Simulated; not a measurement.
The numbers below are computed, except where a source is named.
All-electron atom: Hs II in [Rn] 5f14 6d5 7s2. Level of theory: Dirac Kohn-Sham, PBEsol, spin-unpolarised, spherical densities, finite nucleus; open shells fill j = l - 1/2 first; Fermi nuclear charge, rms radius 5.97 fm (estimated from 0.836 A^(1/3) + 0.57 fm) (a radial shooting solver on a logarithmic mesh with Libxc functionals).

Normalised radial functions P(r) = r R(r) (large component), r in bohr:

```
   r/bohr * 5f7/2, o 7s1/2 (the largest magnitude, 1.23, reaches the edge; | marks zero, & curves that meet)
 0.001012                             *o
 0.001187                             *o
 0.001382                             *o
 0.001609                             *o
 0.001888                             *o
 0.002198                             *o
 0.002579                             *o
 0.003003                             *o
 0.003524                             *o
 0.004102                             *o
 0.004775                             *o
 0.005604                             *o
 0.006524                             *o
 0.007656                             *o
 0.008913                             *o
  0.01046                             &
  0.01218                             &
  0.01418                            o*
  0.01663                            o*
  0.01937                           o *
  0.02273                           o *
  0.02646                           o *
  0.03105                           o *
  0.03614                           o |*
  0.04208                            o|*
  0.04938                             o *
  0.05748                             |o*
  0.06746                             | o *
  0.07853                             |  o *
  0.09216                             |  o   *
   0.1073                             | o       *
   0.1249                             o           *
   0.1466                           o |             *
   0.1706                          o  |              *
   0.2002                         o   |              *
   0.2331                           o |           *
   0.2735                             o      *
   0.3185                             |* o
   0.3707                      *      |    o
   0.4351              *              |    o
   0.5065       *                     | o
   0.5944   *                       o |
   0.6919  *                    o     |
    0.812    *                o       |
   0.9453       *              o      |
      1.1            *             o  |
    1.291                 *           | o
    1.503                     *       |       o
    1.764                        *    |            o
    2.054                          *  |              o
     2.41                            *|               o
    2.806                            *|             o
    3.267                             *           o
    3.833                             *       o
    4.463                             *    o
    5.237                             *  o
    6.097                             *o
    7.154                             *o
    8.329                             &
```

5f7/2: eigenvalue -49.373 eV, 1 radial node at r = 0.324 bohr, <r> = 0.814 bohr, 90 % of the charge inside 1.25 bohr. 7s1/2: eigenvalue -15.482 eV, 6 radial nodes at r = 0.0111, 0.0481, 0.125, 0.270, 0.552, 1.22 bohr, <r> = 2.62 bohr, 90 % of the charge inside 3.78 bohr.

Time and hardware: the run behind this took 0.28 s of wall time on one thread (processor not recorded).
